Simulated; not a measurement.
All-electron atom: Pu72+ in [Ar] 3d4 (the NIST ground configuration).

Calculated with a radial shooting solver on a logarithmic mesh with Libxc functionals: scalar-relativistic Kohn-Sham, r2SCAN, spin-polarised, spherical densities, finite nucleus; open shells are filled with parallel spins first (spin-orbit coupling, left out, can overturn this in heavy ions); meta-GGA in the generalised Kohn-Sham scheme; Fermi nuclear charge, rms radius 5.8948 fm.

Energy parts (hartree):
total: -23750.9816
kinetic: 29071.6072
electron-nucleus: -55179.7473
Hartree: 2633.9928
exchange-correlation: -276.8343

Orbitals (lengths in bohr, moments of r in powers of bohr; <r^-3> diverges for s and p1/2):
[
 {"orbital": "1s up", "occ.": "1", "eigenvalue (hartree)": "-4705.352", "<r^-3>": "-", "<r^4>": "1.747e-07", "<r^2>": "0.0002463"},
 {"orbital": "1s down", "occ.": "1", "eigenvalue (hartree)": "-4705.350", "<r^-3>": "-", "<r^4>": "1.746e-07", "<r^2>": "0.0002463"},
 {"orbital": "2s up", "occ.": "1", "eigenvalue (hartree)": "-1054.596", "<r^-3>": "-", "<r^4>": "0.00002306", "<r^2>": "0.003629"},
 {"orbital": "2s down", "occ.": "1", "eigenvalue (hartree)": "-1053.304", "<r^-3>": "-", "<r^4>": "0.00002297", "<r^2>": "0.003622"},
 {"orbital": "2p up", "occ.": "3", "eigenvalue (hartree)": "-906.3711", "<r^-3>": "52690", "<r^4>": "0.00002120", "<r^2>": "0.003267"},
 {"orbital": "2p down", "occ.": "3", "eigenvalue (hartree)": "-905.2642", "<r^-3>": "52830", "<r^4>": "0.00002109", "<r^2>": "0.003258"},
 {"orbital": "3s up", "occ.": "1", "eigenvalue (hartree)": "-401.9417", "<r^-3>": "-", "<r^4>": "0.0006880", "<r^2>": "0.02155"},
 {"orbital": "3s down", "occ.": "1", "eigenvalue (hartree)": "-400.3946", "<r^-3>": "-", "<r^4>": "0.0006932", "<r^2>": "0.02163"},
 {"orbital": "3p up", "occ.": "3", "eigenvalue (hartree)": "-359.6940", "<r^-3>": "14450", "<r^4>": "0.0007834", "<r^2>": "0.02265"},
 {"orbital": "3p down", "occ.": "3", "eigenvalue (hartree)": "-358.1777", "<r^-3>": "14340", "<r^4>": "0.0007901", "<r^2>": "0.02275"},
 {"orbital": "3d up", "occ.": "4", "eigenvalue (hartree)": "-328.7719", "<r^-3>": "1606", "<r^4>": "0.0005526", "<r^2>": "0.01822"},
 {"orbital": "3d down", "occ.": "0", "eigenvalue (hartree)": "-326.7887", "<r^-3>": "1600", "<r^4>": "0.0005598", "<r^2>": "0.01832"}
]

The highest occupied level is 3d up at -8946.3 eV. The density falls to 0.001 e/bohr^3 at r = 0.47 bohr.

The run behind this took 0.11 s of wall time on one thread (processor not recorded).
